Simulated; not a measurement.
Reactions of `BCBCC`.

Calculated with an electronic-structure code (gas phase, PBE0-D4/def2-TZVP geometries, no zero-point term in ΔE). CCSD(T)/CBS adds triple-zeta CCSD(T) − MP2 to the extrapolated MP2 energy (def2 sets, frozen cores). This one scheme is used for every species. DFT in def2-TZVPP. For Br, Se outer-core shells are correlated without core-valence functions, which leaves a few kJ/mol of doubt a bond. Scalar relativity is left out up to krypton. One conformer a species, not always the lowest.

```csv
reaction,CCSD(T)/CBS(def2) (kcal/mol)
`BCBCC` + H₂Se → `CCB[SeH]` + `BC`,-17.2
`BCBCC` + `OB[SiH2][AlH2]` → `BOB[SiH2][AlH2]` + `CBCC`,?
`BCBCC` + `C=CS` → `BSC=C` + `CBCC`,?
`BCBCC` + `O[SiH3]` → `CCBO[SiH3]` + `BC`,-28.7
`BCBCC` + `Sc1ccccc1` → `CCSc1ccccc1` + `BCB`,9.8
`BCBCC` + `CN[SiH2]N` → `BN(C)[SiH2]N` + `CBCC`,-30.0
`BCBCC` + H₂S → `CCBS` + `BC`,?
`BCBCC` + `C[SiH](O)Br` → `BO[SiH](C)Br` + `CBCC`,-28.3
`BCBCC` + H₂S → `BCBS` + `CC`,-22.7
`BCBCC` + `CS[SiH](O)F` → `CO[SiH](F)SC` + `BCBC`,11.3
```

(1) Fill in the missing values. (Best estimate.)

Largest T1 diagnostic: 0.017, for `BOB[SiH2][AlH2]`.

Answers

(1) The calculation gave: `BCBCC` + `OB[SiH2][AlH2]` → `BOB[SiH2][AlH2]` + `CBCC`: -22.7 kcal/mol; `BCBCC` + `C=CS` → `BSC=C` + `CBCC`: -21.8 kcal/mol; `BCBCC` + H₂S → `CCBS` + `BC`: -18.0 kcal/mol.

Wall times of runs on species here: PBE0-D4/def2-TZVP vibrational analysis (18 runs), 2.9 s to 5.5 min each. They ran on 2 to 4 threads of various AMD EPYC, Arm Neoverse and Intel Xeon processors (where recorded), plus one NVIDIA H100 GPU for one of the runs. Some shared hosts and GPUs; development build.
